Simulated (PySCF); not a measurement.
Correlation energy of Lr²⁺ (lawrencium, charge +2)

[Rn] 5f14 6d1, 2D determinant (an excited configuration). All numbers are calculated (PySCF 2.14, scalar relativity by spin-free X2C-1e, in cc-pVDZ-X2C (9s8p6d4f1g, 100 functions)). Frozen: [Xe] 4f14 5d10; 23 electrons correlated.

MP2 pair energies summed by pair of shells (mhartree):

```
 pair   energy  share (%)
5f-5f  -472.07       48.3
5f-6p  -291.91       29.8
6p-6p   -89.18        9.1
5f-6s   -58.19        5.9
6s-6p   -21.53        2.2
5f-6d   -20.59        2.1
6p-6d   -18.95        1.9
6s-6s    -3.91        0.4
6s-6d    -1.74        0.2
```

Total MP2 correlation energy: -978.06 mhartree.

Same-spin part -381.51 and opposite-spin part -596.55 mhartree; SCS-MP2 scales them by 1/3 and 6/5 to -843.03 mhartree.
